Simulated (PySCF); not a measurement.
**Static response to an electric field**

Compound: RuCp(CO)2(CF3), C8H5F3O2Ru (singlet state).
Structure used (PBE0-D3(BJ)/def2-SVP), in Å, numbered top down from 1:
```xyz
19
C8H5F3O2Ru angstrom
Ru     0.1496    0.2646   -0.4168
C     -0.5158   -0.8901    1.4112
C     -1.1769    0.3676    1.4038
C     -0.1731    1.3894    1.5331
C      1.0899    0.7582    1.5943
C      0.8835   -0.6619    1.5029
H     -0.9963   -1.8621    1.3128
H     -2.2526    0.5247    1.3556
H     -0.3563    2.4618    1.5813
H      2.0523    1.2572    1.6976
H      1.6553   -1.4284    1.5426
C      1.6986    0.2492   -1.4538
O      2.6766    0.2480   -2.0489
C     -0.6996    1.4545   -1.5734
O     -1.2352    2.2116   -2.2446
C     -0.5699   -1.2789   -1.5729
F      0.0139   -2.4573   -1.2554
F     -0.4124   -1.1428   -2.9044
F     -1.8945   -1.4716   -1.3805
```

Level: PBE0/def2-SVPD (PySCF), static field, nuclei fixed, core orbitals frozen in the response. The polarisability tensor in these axes (au):

```
x   121.37  -4.54  -3.05
y    -4.54 113.99  -4.34
z    -3.05  -4.34 141.96
```

Question: What are the eigenvalues, a third of the trace, and Δα (Δα² = ½Σ(αi − αj)² over the three pairs)?

Answer: Principal values 110.95, 123.49 and 142.88 au; mean 125.77 au = 18.64 Å³ = 20.74 × 10⁻⁴⁰ C²·m²/J; Δα = 27.87 au (22 % of the mean).

Question: What is the dipole moment, and where does it point?

Answer: (0.68, 1.80, 4.87) D, 5.24 D in size, pointing from the negative to the positive side. Measured along this direction, the outermost atoms are F18 at the negative end and H10 and H9 at the positive end.

Question: Along which axes do the principal values lie, and how far do the nuclei extend along each?

Answer: Largest value along (-0.11, -0.13, 0.99), where the nuclei span 4.31 Å; middle along (0.89, -0.45, 0.04), 4.38 Å; least along (0.43, 0.89, 0.17), 4.67 Å. 

Question: In TDDFT the mean static polarisability is Σ f/ω² over all singlet excitations (ω in hartree). How much of it do the 10 lowest give? Their energies (eV) and oscillator strengths: 4.54, 0.0003; 4.74, 0.0067; 5.04, 0.0032; 5.06, 0.0416; 5.29, 0.0007; 5.41, 0.0048; 5.54, 0.0011; 5.67, 0.0064; 5.73, 0.0022; 5.73, 0.0009.

Answer: They add up to 1.91 au, 1.5 % of the 125.77 au; the largest single term is 1.21 au, from the state at 5.06 eV. Terms in order: 0.01, 0.22, 0.09, 1.21, 0.02, 0.12, 0.03, 0.15, 0.05, 0.02 au. Higher excitations give the rest. The strengths listed sum to 0.068.

Question: Refractivity n − 1 of an ideal gas of it at 350 K and 1 atm, from the electronic α?

Answer: N = p/kT = 2.0968 × 10¹⁹ cm⁻³, so n − 1 = 2π × N × 18.64 × 10⁻²⁴ cm³ = 2456 × 10⁻⁶ at long wavelengths.

Geometry: PBE0-D3(BJ)/def2-SVP; no solvent, vibrations or thermal averaging. Atoms past krypton carry effective core potentials; spin–orbit coupling is left out.

Time and hardware: the TDDFT PBE0/def2-SVPD run behind this (19 atoms in its input) needed 67 s (wall time) on 2 threads of AMD EPYC 9R45, with a peak memory of 2.4 GiB. The host was shared with other jobs.
